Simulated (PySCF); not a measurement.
Molecule: SMILES O=C(O)c1ccco1, C₅H₄O₃.

Bonds (- single, = double, # triple, : aromatic): O1=C2 1.206 Å, C2-O3 1.337 Å, C2-C4 1.464 Å, C4:C5 1.370 Å, C5:C6 1.422 Å, C6:C7 1.368 Å, C7:O8 1.339 Å, O8:C4 1.352 Å. O3 carries H9; C5 carries H10; C6 carries H11; C7 carries H12.

Geometry PBE0-D3(BJ)/def2-SVP throughout; GIAO in PySCF 2.14, gas phase, one conformer, non-relativistic; equivalent atoms averaged; basis pcSseg-1.

For orientation, B3LYP gives these shifts δ (against H2O, TMS at the same level): O1 401.9, O3 205.0, C7 150.6, C4 149.3, C5 127.5, C6 118.2, H10 7.48, H12 7.37, H9 5.58 ppm.

A run gave: O1 398.1, O3 212.9, C7 146.2, C4 146.0, C5 123.5, C6 116.1, H10 7.39, H12 7.31, H9 5.43 ppm (shifts δ (against H2O, TMS at the same level)).

Problem. Which functional was used in that run?
A. PBE
B. KT2
C. CAM-B3LYP
D. KT3

Solution. A. C5 tells them apart best: PBE gives 123.5, KT2 gives 115.8, CAM-B3LYP gives 130.6, KT3 gives 114.7 ppm.

Wall time of the runs with 12 atoms in the input: B3LYP/pcSseg-1 NMR shielding, 13 s; KT2/pcSseg-1 NMR shielding, 20 s; KT3/pcSseg-1 NMR shielding, 20 s; PBE/pcSseg-1 NMR shielding, 20 s; CAM-B3LYP/pcSseg-1 NMR shielding, 21 s. They ran on one thread (processor not recorded). This isn't a like-for-like benchmark.
